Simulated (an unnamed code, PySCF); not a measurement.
Process, species as SMILES: N[Si](N)(O)O + 4 [H][H] (H2) -> 2 N (NH3) + 2 O (H2O) + [SiH4] (SiH4)
Geometries: B3LYP-D3(BJ)/def2-TZVP minima from the unnamed code, one conformer each, not searched for the lowest. Frequencies are from the unnamed code or PySCF.

Wanted: energy of full hydrogenation (enthalpy at 298 K, with B3LYP-D3(BJ) rigid-rotor harmonic-oscillator terms), in kJ/mol. Valence correlation only, unless marked. No spin-orbit coupling. Non-relativistic. CBS(X,Y): correlation extrapolated as X^-3; Hartree-Fock from the larger set. The bracket is a focal-point correction in the basis named.

RI-MP2/CBS(cc-pV(T+d)Z,cc-pV(Q+d)Z)+[CCSD(T)-MP2]/cc-pV(T+d)Z (unnamed code) gives 312.1 kJ/mol.

Problem. Another calculation gave 271.9 kJ/mol. Which level was it?
(A) PBE0/def2-TZVPD (unnamed code)
(B) r2SCAN/def2-TZVPD (unnamed code)
(C) BHLYP/def2-TZVPD (unnamed code)
(D) M06-2X/def2-TZVPD (PySCF)

Solution. A, PBE0/def2-TZVPD (unnamed code). The others give 349.3 (M06-2X), 318.2 (r2SCAN), 289.2 (BHLYP) kJ/mol.
